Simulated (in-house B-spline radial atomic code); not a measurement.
RPA and G0W0 for the curium ion Cm³⁺, [Rn] 5f7, highest spin, as one setting changes: the share of exact exchange in the PBE hybrid start. A dash marks a level of low quasi-particle weight. Computed with an all-electron radial atomic-structure program (B-spline basis): all electrons, scalar-relativistic (spin-free one-electron X2C), finite nucleus, each spin shell either full or empty, empty states to l = 9 with an (l + 1/2)⁻⁴ tail; G0W0 by contour deformation at full frequency.

Without the two-electron picture change, the correlation of inner shells comes somewhat too large for so heavy an element.

```csv
share of exact exchange in the PBE hybrid start,mean-field level (eV),G0W0 level (eV),RPA correlation (Eh)
0,-32.10,5f up -39.37,-8.7509
0.1,-32.99,5f up -39.45,-8.6915
0.2,-33.88,5f up -39.50,-8.6339
0.3,-34.79,5f up -39.54,-8.578
0.4,-35.70,5f up -39.57,-8.5236
0.5,?,?,?
0.6,-37.54,5f up -39.59,-8.4188
0.7,?,?,?
0.8,-39.42,5f up -39.59,-8.319
0.9,-40.37,5f up -39.58,-8.2708
1,-41.33,5f up -39.56,-8.2236
```

(1) What belongs in the row for 0.5?

(2) What belongs in the row for 0.7?

(3) At what share of exact exchange does G0W0 leave the highest level unchanged?

Answers

(1) mean-field level (eV): -36.62; G0W0 level (eV): 5f up -39.58; RPA correlation (Eh): -8.4706.

(2) mean-field level (eV): -38.48; G0W0 level (eV): 5f up -39.59; RPA correlation (Eh): -8.3683.

(3) Near 0.82, where the shift changes sign (-0.170 eV at 0.8, +0.790 eV at 0.9).

Timing: 7 timed runs behind this took 14 to 15 s of wall time each (median 14 s), on one thread (processor not recorded).
